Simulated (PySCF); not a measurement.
Excitations are Tamm–Dancoff values on a coarser integration grid. The basis has no diffuse functions, so Rydberg states are missing or too high.

## C₄H₆N₂, SMILES `Nc1cc[nH]c1` (charge 0, multiplicity 1)

Calculation: PBE-D3(BJ)/def2-TZVP // PBE0-D4/def2-TZVP in PySCF.

| Quantity | Value |
|---|---|
| HOMO | -4.17 eV |
| dipole moment | 1.74 D |
| HOMO–LUMO gap | 4.48 eV |
| LUMO | 0.30 eV |
| S1 excitation (TDA) | 4.62 eV |
| S1 oscillator strength | 0.000 |
| T1 excitation (TDA) | 4.01 eV |
| S1–T1 gap (TDA) | 0.61 eV |
| total energy | -7219.30 eV |
| cost | about 7 core-minutes (a rough figure) |

```xyz
12

N     -2.0398    -0.2406    -0.2388
C     -0.6572    -0.0903    -0.0820
C      0.0971     1.0457    -0.4733
C      1.4185     0.7668    -0.2240
N      1.4923    -0.4837     0.2931
C      0.2336    -1.0243     0.3927
H     -2.4270    -0.9568     0.3570
H     -2.5400     0.6233    -0.0916
H     -0.2898     1.9588    -0.8994
H      2.3009     1.3663    -0.3787
H      2.3373    -0.9465     0.5686
H      0.0743    -2.0188     0.7764
```
